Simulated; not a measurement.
Problem. Calculated with a radial shooting solver on a logarithmic mesh with Libxc functionals: non-relativistic Kohn-Sham, PBE, spin-polarised, spherical densities, point nucleus; open shells are filled with parallel spins first (spin-orbit coupling, left out, can overturn this in heavy ions). Response by self-consistent Sternheimer equations with the Hartree and adiabatic LDA kernel. For heavy and open-shell atoms this level of theory can miss by tens of per cent. Estimate the static dipole polarisabilities of Au3+ ([Xe] 4f14 5d8) and Bk ([Rn] 5f9 7s2) and the C6 coefficients of the three pairs.

Solution. alpha = 5.511 and 245.8 bohr^3; C6 = 31.57 (Au3+-Au3+), 218.1 (Au3+-Bk), 4520 (Bk-Bk) hartree bohr^6.

Of two timed runs behind this, the shorter needed 3 s of wall time and the longer 4.5 s, on one thread (processor not recorded).
